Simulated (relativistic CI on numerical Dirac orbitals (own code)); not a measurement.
**Rg³⁷⁺: q coefficients and field-shift factors**

Calculated at this level of theory: Dirac-Coulomb-Breit CI, KLI orbitals optimised for each configuration, derivatives by finite differences, unscaled Slater integrals, QED left out (own radial code, finite nucleus).

Configurations in the expansion (outside the closed core [Kr] 4d10 4f14): 5s²5p⁶5d⁶, 5s²5p⁶5d⁵5f, 5s²5p⁴5d⁸, 5s²5p⁶5d⁵6s, 5s5p⁶5d⁷, 5s²5p⁶5d⁴6s², 5p⁶5d⁸, 5s5p⁶5d⁶6s. Levels of other configurations are missing.

With x = (α/α₀)² − 1 an excitation energy changes as ω = ω₀ + qx; K = 2q/ω₀ is the relative enhancement. Terms are leading LS components, so labels can repeat. The field-shift factor is F = δν/δ⟨r²⟩ for the transition from the lowest level.

Lowest level 5s²5p⁶5d⁶ ³F4.

```
        Level  ω₀ (cm⁻¹)  q (cm⁻¹)  F (GHz/fm²)
5s²5p⁶5d⁶ ³P2      18635      1948        -3.46
5s²5p⁶5d⁶ ³P0      67334      8312         7.16
5s²5p⁶5d⁶ ⁵D3     273645    301800          109
5s²5p⁶5d⁶ ⁵D4     277581    297500          109
5s²5p⁶5d⁶ ⁵D1     284864    301700          110
5s²5p⁶5d⁶ ³G5     302417    297200          110
5s²5p⁶5d⁶ ³H6     305505    296700          110
5s²5p⁶5d⁶ ³F2     316277    299700          104
5s²5p⁶5d⁶ ³D3     321965    299400          113
5s²5p⁶5d⁶ ³P0     342006    296700          115
5s²5p⁶5d⁶ ³P1     356267    302300          114
5s²5p⁶5d⁶ ¹G4     360185    301600          114
5s²5p⁶5d⁶ ³D2     360561    305500          116
5s²5p⁶5d⁶ ³F3     362725    298900          113
5s²5p⁶5d⁶ ⁵D2     561939    601500          213
5s²5p⁶5d⁶ ⁵D0     567765    598000          222
5s²5p⁶5d⁶ ³H4     581437    598100          216
5s²5p⁶5d⁶ ⁵D3     586827    596900          217
5s²5p⁶5d⁶ ³H5     595800    598300          219
5s²5p⁶5d⁶ ¹I6     608099    596600          220
5s²5p⁶5d⁶ ³F3     610518    600000          222
5s²5p⁶5d⁶ ³D1     611394    595900          218
5s²5p⁶5d⁶ ¹G4     622905    595800          223
```

At this charge energies of transitions that change n are usually good to better than 1 %, and those within a shell (Δn = 0) to a few per cent. Terms inside the open d or f shell come out 10 to 20 % too wide with unscaled integrals.

(1) Which transition from the lowest level has the largest |K|?

Answers

(1) 5s²5p⁶5d⁶ ⁵D3 at 273645 cm⁻¹, K = 2.21.
